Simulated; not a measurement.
`O=C(O)[Se][GaH2]` + SiH₄ → `[SiH3][Se][GaH2]` + `O=CO`  (formal exchange of groups at the Se–C bond)

Isolated molecules relaxed with PBE0-D4/def2-TZVP; ΔE leaves out vibrations. CCSD(T)/CBS is the MP2 limit (def2-TZVPP, def2-QZVPP) plus CCSD(T) − MP2 in def2-TZVPP, frozen cores. This one scheme is used for every species. Functionals use def2-TZVPP. B3LYP here is the variant with VWN-RPA as its local correlation; programs differ in this. For Ga, Se outer-core shells are correlated without core-valence functions, which leaves a few kJ/mol of doubt a bond. Scalar relativity is left out up to krypton. One conformer a species, not always the lowest. Close contacts that the SMILES don't draw, and that count in the energies: Ga···O 2.18 Å in `O=C(O)[Se][GaH2]`.

`O=C(O)[Se][GaH2]`:

Cartesian coordinates in Å:
```
O -0.794 -1.626 -1.767
C -0.203 -0.934 -1.007
O -0.885 -0.093 -0.120
Se 1.651 -0.692 -0.701
Ga 0.763 0.863 0.946
H -1.843 -0.178 -0.237
H 0.678 2.353 0.489
H 0.632 0.307 2.397
```

SiH₄:

```xyz
5

Si    0.000    0.000    0.000
H     0.542   -1.379    0.086
H     1.094    0.940   -0.352
H    -0.582    0.385    1.310
H    -1.054    0.054   -1.044
```

`[SiH3][Se][GaH2]`:

```xyz
8

Si   -0.498    1.272    0.567
Se    0.568    0.649   -1.351
Ga    0.682   -1.612   -0.821
H    -1.812    0.592    0.690
H    -0.706    2.739    0.488
H     0.325    0.952    1.761
H     1.367   -2.528   -1.880
H     0.073   -2.065    0.546
```

`O=CO`:

Z-matrix (Å, degrees):
```
C
O 1 1.194
O 1 1.335 2 125.1
H 1 1.099 2 125.1 3 -180.0
H 3 0.969 1 107.3 2 0.0
```

(1) Is it downhill or uphill in electronic energy at CCSD(T)/CBS, and by how much? (Best estimate.)

(2) What do these levels give: PBE-D4, BLYP-D4, r2SCAN-D4, B3LYP-D4, r2SCANh-D4, CAM-B3LYP-D4, revPBE, r2SCAN, B3LYP, LC-ωPBE, RPA@PBE/def2-TZVPP, SCS-MP2/def2-QZVPP? (Estimate.)

Largest T1 diagnostic among the species: 0.016.

## Answers

(1) The program gave: Downhill: ΔE = -89.8 kJ/mol.

(2) The calculation gave: PBE-D4 -81.7, BLYP-D4 -77.0, r2SCAN-D4 -80.4, B3LYP-D4 -84.7, r2SCANh-D4 -84.0, CAM-B3LYP-D4 -83.4, revPBE -88.8, r2SCAN -80.9, B3LYP -87.6, LC-ωPBE -90.3, RPA@PBE/def2-TZVPP -77.8, SCS-MP2/def2-QZVPP -88.2 kJ/mol.

In def2-TZVPP, CCSD(T) changes the Hartree–Fock value by +25.6 kJ/mol (the triples alone add +5.3 kJ/mol) and MP2 changes it by +24.5 kJ/mol. From PBE to PBE0 (25 % exact exchange), in def2-TZVPP and without D4, ΔE moves by −8.0 kJ/mol.

Wall times of runs on species here (5 to 8 atoms): BLYP-D4/def2-TZVPP single point (4 runs), 0.5 to 2.6 s each on 2 to 4 threads; PBE0-D4/def2-TZVPP single point (4 runs), 0.45 to 4.4 s each on 2 to 4 threads; r2SCAN-D4/def2-TZVPP single point (4 runs), 1.2 to 6.5 s each on 2 to 4 threads; B3LYP-D4/def2-TZVPP single point (4 runs), 0.65 to 6.5 s each on 2 to 4 threads; CCSD(T)/def2-TZVPP single point (4 runs), 1 s to 4.8 min each on 2 to 4 threads; CCSD(T)/def2-QZVPP single point (2 runs), 12 s to 8 min each on 2 threads. They ran on various AMD EPYC, Arm Neoverse and Intel Xeon processors (where recorded). Some hosts were shared with other jobs. The program was a development build.
